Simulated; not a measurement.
The bohrium ion Bh2+, configuration [Rn] 5f14 6d4 7s1. Method: scalar-relativistic Kohn-Sham, PBEsol, spin-polarised, spherical densities, point nucleus; open shells are filled with parallel spins first (spin-orbit coupling, left out, can overturn this in heavy ions); computed with a radial shooting solver on a logarithmic mesh with Libxc functionals.

Radial electron density D(r) = 4 pi r^2 rho(r):

r (bohr)  D(r) (e/bohr)  spin D(r)
0.001385          73.27    0.00269
0.001893          96.46    0.00335
0.002586          121.8    0.00388
0.003532          145.5    0.00399
0.004787          161.3    0.00335
0.00654           164.3    0.00171
0.008935          153.3  -0.000554
0.01211           140.5   -0.00183
0.01654           147.1   0.000588
0.0226            183.7    0.00969
0.03063           218.5     0.0278
0.04185           206.6     0.0633
0.05717           175.1      0.118
0.0781            199.5      0.128
0.1058            213.9     0.0206
0.1446            156.2    0.00325
0.1975            157.8      0.207
0.2677            152.0      0.103
0.3658            78.28      0.100
0.4997            65.43      0.457
0.6772            54.93      0.111
0.9252            30.66      0.308
1.264             16.10       1.93
1.727             7.042       2.97
2.34              2.733       2.17
3.197            0.7662      0.739
4.368            0.1002     0.0999
5.919          0.004599    0.00460

D(r) has 5 maxima, at r = 0.00594, 0.0334, 0.0969, 0.228, 0.528 bohr, and minima at 0.0133, 0.0595, 0.166, 0.447 bohr, inside which lie 1.79, 10.60, 30.26, 63.00 electrons.

The run behind this took 0.43 s of wall time on one thread (processor not recorded).
